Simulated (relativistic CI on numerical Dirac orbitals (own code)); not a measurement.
## Electric-dipole transitions in Ts93+

Method of calculation: Dirac-Coulomb-Breit CI, separate exchange-only KLI orbitals for each configuration, a model potential for QED, unscaled Slater integrals (own radial code, finite nucleus).

Configuration list (outside the closed core [Ne]): 3s²3p⁶3d⁶, 3s²3p⁵3d⁷, 3s²3p⁴3d⁸, 3s3p⁶3d⁷, 3p⁶3d⁸, 3s²3p⁶3d⁵4s, 3s3p⁵3d⁸, 3s²3p⁶3d⁵4p, 3s²3p⁶3d⁵4d, 3s²3p⁴3d⁷4s, 3s²3p⁵3d⁶4s, 3s²3p⁶3d⁴4s², 3s²3p⁶3d⁵4f, 3s²3p⁴3d⁷4p, 3s²3p⁶3d⁴4s4p, 3s²3p⁵3d⁶4p, 3s²3p⁴3d⁷4d, 3s²3p⁵3d⁵4s², 3s²3p⁶3d⁵5s, 3s²3p⁵3d⁶4d, 3s²3p⁶3d⁵5d, 3s²3p⁶3d⁵6s, 3p⁶3d⁷4p. Levels of other configurations are missing.

```csv
λ vac (Å),Lower,Upper,A (s⁻¹),gf,Branching (%)
2.1380,3s²3p⁶3d⁶ ³F4 [1],3s²3p⁵3d⁶4s ³D°3 [265],1.82e+14,8.71e-01,84.7
2.1519,3s²3p⁶3d⁶ ³F4 [1],3s²3p⁵3d⁶4s ³F°4 [255],1.47e+14,9.19e-01,97.2
2.1632,3s²3p⁶3d⁶ ⁵D4 [4],3s²3p⁵3d⁶4s ⁵D°4 [395],1.79e+14,1.13e+00,92.5
2.1634,3s²3p⁶3d⁶ ³H6 [6],3s²3p⁵3d⁶4s ³H°6 [400],1.40e+14,1.28e+00,72.9
2.1655,3s²3p⁶3d⁶ ³F4 [1],3s²3p⁵3d⁶4s ³F°4 [237],1.97e+14,1.25e+00,99.7
2.1665,3s²3p⁶3d⁶ ³G5 [7],3s²3p⁵3d⁶4s ⁵G°6 [397],1.36e+14,1.24e+00,94.1
2.1674,3s²3p⁶3d⁶ ³H6 [6],3s²3p⁵3d⁶4s ³I°7 [392],1.14e+14,1.20e+00,98.3
2.1688,3s²3p⁶3d⁶ ⁵D3 [5],3s²3p⁵3d⁶4s ⁵F°4 [384],1.67e+14,1.06e+00,94.6
2.1689,3s²3p⁶3d⁶ ³P2 [2],3s²3p⁵3d⁶4s ³D°3 [239],2.53e+14,1.25e+00,95.0
2.1692,3s²3p⁶3d⁶ ³H6 [6],3s²3p⁵3d⁶4s ³I°7 [388],2.10e+14,2.22e+00,99.7
2.1693,3s²3p⁶3d⁶ ³F4 [1],3s²3p⁵3d⁶4s ⁵F°5 [229],1.35e+14,1.05e+00,99.8
2.1714,3s²3p⁶3d⁶ ⁵D4 [4],3s²3p⁵3d⁶4s ⁵F°5 [380],1.84e+14,1.43e+00,98.2
2.1726,3s²3p⁶3d⁶ ³F4 [1],3s²3p⁵3d⁶4s ³G°5 [223],1.93e+14,1.50e+00,99.6
2.1743,3s²3p⁶3d⁶ ³G5 [7],3s²3p⁵3d⁶4s ³H°6 [382],1.36e+14,1.25e+00,72.4
2.3304,3s²3p⁶3d⁶ ³H6 [6],3s²3p⁶3d⁵4p ³H°6 [288],1.28e+14,1.36e+00,68.2
2.8564,3s²3p⁶3d⁶ ¹I6 [22],3s²3p⁵3d⁷ ³G°5 [215],2.78e+14,3.74e+00,56.0
2.8714,3s²3p⁵3d⁷ ³I°7 [49],3s²3p⁴3d⁸ ³H6 [357],3.89e+14,6.24e+00,69.2
2.8739,3s²3p⁶3d⁶ ³H6 [6],3s²3p⁵3d⁷ ³G°5 [156],2.71e+14,3.70e+00,61.8
2.8757,3s²3p⁶3d⁶ ³G5 [7],3s²3p⁵3d⁷ ³G°5 [156],1.25e+14,1.70e+00,28.5
2.8788,3s²3p⁶3d⁶ ⁵D4 [4],3s²3p⁵3d⁷ ³F°4 [155],1.38e+14,1.54e+00,33.4
2.8790,3s²3p⁶3d⁶ ¹G4 [12],3s²3p⁵3d⁷ ³F°3 [160],2.60e+14,2.26e+00,60.1
2.8801,3s²3p⁶3d⁶ ⁵D3 [5],3s²3p⁵3d⁷ ³F°4 [155],1.16e+14,1.30e+00,28.2
2.8958,3s²3p⁶3d⁶ ¹I6 [22],3s²3p⁵3d⁷ ³I°6 [209],1.59e+14,2.59e+00,79.2
2.9980,3s²3p⁵3d⁷ ⁵G°6 [17],3s3p⁶3d⁷ ⁵F5 [189],2.96e+14,4.38e+00,60.6
9.5387,3s²3p⁶3d⁶ ³F4 [1],3s²3p⁵3d⁷ ³D°3 [38],1.73e+13,1.66e+00,91.1
9.5482,3s²3p⁶3d⁶ ⁵D4 [4],3s²3p⁵3d⁷ ³G°3 [65],1.04e+13,9.92e-01,67.9
9.5552,3s²3p⁶3d⁶ ³H6 [6],3s²3p⁵3d⁷ ³G°5 [69],1.57e+13,2.36e+00,81.8
9.5624,3s²3p⁶3d⁶ ³G5 [7],3s²3p⁵3d⁷ ³F°4 [70],1.52e+13,1.87e+00,82.5
9.7207,3s²3p⁶3d⁶ ³F4 [1],3s²3p⁵3d⁷ ³F°4 [35],1.43e+13,1.82e+00,99.0
9.9065,3s²3p⁶3d⁶ ³H6 [6],3s²3p⁵3d⁷ ³H°6 [60],8.69e+12,1.66e+00,96.3
```

Terms are leading LS components. Brackets give the number of a level in order of energy, since labels repeat. The list gives strong lines, with weight on those to low levels, without lines whose two gauges differ by over a factor of 2.5, among the lowest 400 of 9974 levels, so that lines to higher ones, which can be the strongest, are missing. Levels whose partners in the same complex of configurations lie outside the list can be far off, and so can their lines. Rates are taken at the computed energies, electric ones in the length gauge.

At this charge energies of transitions that change n are usually good to better than 1 %, and those within a shell (Δn = 0) to a few per cent.

LS names give the leading component of a level, which can be under half, so a name can repeat, a term be missing and a line seem to break the LS rules.

The run behind this took 15 s on one thread (processor not recorded).
